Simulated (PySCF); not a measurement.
Al(Br)(vinyl)(NH2) (C2H5AlBrN), SMILES [NH2][Al]([CH]=C)[Br]. Heavy atoms are numbered as in [Al:1]([Br:2])([CH:3]=[CH2:4])[NH2:8]. Hydrogens are named by the atom that carries them.

The structure is a stationary point at ωB97X-D3(BJ)/def2-SVP. The structure was generated by enumeration; whether it is a known compound was not checked. Other conformers were not sampled.

Computed with PySCF with PBE/def2-TZVP.

ESP charges are fitted to the potential on shells at 1.4 to 2.0 van der Waals radii. Atomic charges (e), one atom of each kind:

```csv
atom,ESP fit,IAO,Löwdin,meta-Löwdin
Al1,0.69,0.92,-0.27,0.78
Br2,-0.26,-0.30,0.27,-0.31
C3 (CH),-0.31,-0.49,-0.30,-0.39
C4 (CH2),-0.27,-0.26,-0.19,-0.20
H on C3,0.13,0.16,0.15,0.13
H on C4,0.15,0.15,0.12,0.12
N8 (NH2),-1.01,-0.86,-0.24,-0.72
H on N8,0.36,0.27,0.17,0.24
```
